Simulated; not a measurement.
# What each rung costs, and what it gives

Saddle point of C₂H₃BF₂, singlet (BHF₂ ([F][BH][F]) + C₂H₂ (C#C) → C₂H₃BF₂ ([CH2][CH][B]([F])[F]); bonds formed: B1–C5, H2–C6; bonds broken: B1–H2), PBE0-D4/def2-TZVP structure:

```xyz
8
angstrom
B -0.1427 -0.7833 -0.0823
H -0.8444 -0.5401 0.9388
F -0.9402 -1.1573 -1.1296
F 0.8818 -1.6329 0.2357
C 0.5702 0.7720 -0.4920
C -0.1267 0.9651 0.5052
H 1.2323 0.9578 -1.3109
H -0.6301 1.4187 1.3351
```

Barriers are electronic and count from the start structure reached by relaxing down the imaginary mode.

Computed with an electronic-structure code (basis: as named in each row); correlated methods freeze the cores. B3LYP uses VWN-RPA correlation. Extrapolation: Hartree–Fock as exp(−7.88 √X), correlation as X^−2.97.

Times are rough, for one single point on 4 threads of a shared host (Arm Neoverse V2).

The estimate by CCSD(T) at an estimated basis limit (MP2 extrapolated from triple and quadruple zeta, plus CCSD(T) − MP2 in triple zeta) is 30.46 kcal/mol.

```tsv
method	basis	time (s)	barrier (kcal/mol)	method less estimate
HF	STO-3G	under 1	54.61	24.15
PBE-D4	STO-3G	under 1	41.07	10.62
SPW92	def2-SVP	under 1	5.53	-24.92
PBE-D4	def2-SVP	under 1	15.25	-15.21
B3LYP-D4	6-31G	under 1	27.12	-3.34
PBE0-D4	def2-SVP	under 1	17.05	-13.40
SPW92	def2-TZVPP	under 1	10.50	-19.96
PBE-D4	def2-TZVPP	1	19.67	-10.79
BLYP-D4	def2-TZVPP	1	27.96	-2.49
BHLYP-D4	def2-TZVPP	1	30.74	0.28
PBE0-D4	def2-TZVPP	2	21.29	-9.17
B3LYP-D4	def2-TZVPP	2	28.36	-2.09
CAM-B3LYP-D4	def2-TZVPP	2	28.05	-2.41
wB97M-V	def2-SVP	2	21.14	-9.32
CCSD(T)	def2-SVP	2	29.56	-0.90
r2SCAN-D4	def2-TZVPP	2	22.30	-8.15
RPA on PBE	def2-TZVPP	3	30.27	-0.18
r2SCAN0-D4	def2-TZVPP	3	23.21	-7.25
B2PLYP	def2-TZVPP	3	30.52	0.06
PBE-QIDH	def2-TZVPP	3	25.31	-5.14
wB97X-V	def2-TZVPP	4	25.87	-4.59
wB97M-V	def2-TZVPP	5	26.21	-4.24
B97M-V	def2-TZVPP	5	24.55	-5.90
MP2	def2-QZVPP	10	31.21	0.75
CCSD(T)	def2-TZVPP	51	30.68	0.22
```

All methods are single points on the PBE0-D4 structures.

No T1 diagnostic of these runs exceeds 0.016. The restricted Hartree–Fock reference is unstable towards an unrestricted one at one or more of these structures.

Labels in which every atom is bracketed show which atoms are joined, not bond orders.
